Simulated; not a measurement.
The numbers below are computed, except where a source is named.
Species: He. Configuration: [He].

Level of theory: scalar-relativistic Kohn-Sham, PBEsol, spin-unpolarised, spherical densities, finite nucleus; Gaussian nuclear charge, rms radius 1.6755 fm (a radial shooting solver on a logarithmic mesh with Libxc functionals).

Energy parts (eV):
part                    energy
total                  -77.766
kinetic                 76.565
electron-nucleus      -181.797
Hartree                 54.796
exchange-correlation   -27.330

Orbitals (lengths in bohr, moments of r in powers of bohr):
\begin{tabular}{lrrr}
orbital & occ. & eigenvalue (eV) & <r> \\ \hline
1s & 2 & -15.4991 & 0.9512 \\
\end{tabular}

The highest occupied level is 1s at -15.499 eV. For comparison, the ionisation energy in NIST's Atomic Spectra Database is 24.587 eV (measured). In exact Kohn-Sham theory the highest level is minus the ionisation energy, but local and semilocal functionals leave it too shallow, through self-interaction and a potential that decays too fast; potentials with the right tail come closer. Summed over all electrons, <r^2> = 2.534 bohr^2, which gives a Langevin (diamagnetic) susceptibility term of -2.01 x 10^-6 cm^3/mol.

The run behind this took 0.02 s of wall time on one thread (processor not recorded).
